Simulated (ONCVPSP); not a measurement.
## protactinium, ONCV: configuration errors across variants

- Element: Pa (Z = 91)
- Generator: ONCVPSP 4.0.1
- Type: optimised norm-conserving Vanderbilt (ONCV)
- Functional: LDA (Perdew-Wang 92)
- Relativity: scalar-relativistic
- Frozen core: [Xe] 4f14
- Valence charge: 23
- Reference configuration: 5d10 5f2 6s2 6p6 6d1 7s1.5 7p0.5
- Partial waves: 6s+7s: rc 2.30 bohr, ncon 5, nbas 9, qcut 4.1 1/bohr, 2 projectors; 6p+7p: rc 2.60 bohr, ncon 4, nbas 8, qcut 6.1 1/bohr, 2 projectors; 5d+6d: rc 1.60 bohr, ncon 3, nbas 7, qcut 9.7 1/bohr, 2 projectors; 5f: rc 1.40 bohr, ncon 3, nbas 6, qcut 6.9 1/bohr, 3 projectors, debl 1.3 Ha
- Local potential: polynomial inside 1.10 bohr (lpopt 5, dvloc0 4 Ha)
- Core correction: Teter function, fcfact 4, rcfact 1.65

All-electron excitation energies from the reference (eV): (1) 5d10 5f2 6s2 6p6 6d1 7s2 7p0 -1.562; (2) 5d10 5f2 6s2 6p6 6d1 7s1 7p0 5.238; (3) 5d10 5f2 6s2 6p6 6d1 7s0 7p0 17.349; (4) 5d10 5f2 6s2 6p6 6d0 7s2 7p0 3.987.

A true bound ghost makes a file unfit for plane-wave use even where its test errors are small: the radial tests pick states by their node count and pass the ghost by.

Errors AE − PS in meV (a dash: test not solved or not reliable):

```tsv
change	(1)	(2)	(3)	(4)	bound ghosts	GHOST(+) flags above zero
base	+0.6	-2.9	-9.0	-1.4	s, p, d, f	none
f: rc 1.02; local potential polynomial inside 1.02 bohr (lpopt 5, dvloc0 4 Ha)	+0.6	-2.9	-8.8	-1.4	s, p, f	f
f: rc 1.18	+0.6	-2.9	-8.9	-1.5	s, p, d, f	none
f: rc 1.36	+0.6	-2.9	-9.0	-1.4	s, p, d, f	none
f: rc 1.48	+0.6	-2.9	-9.1	-1.3	s, p, d, f	none
f: rc 1.9	+0.6	-2.9	-9.3	-1.0	s, p, d	none
f: rc 1.96	+0.6	-2.9	-9.4	-0.9	s, p, d	none
```

**Question.** Give the same row for: f: rc 1.72.

**Answer.** +0.6, -2.9, -9.3, -1.1; bound ghosts: s, p, d; GHOST(+) flags above zero: f.

Timing: 8 timed runs behind this took 7.5 to 7.9 s of wall time each (median 7.6 s), on one thread (processor not recorded).
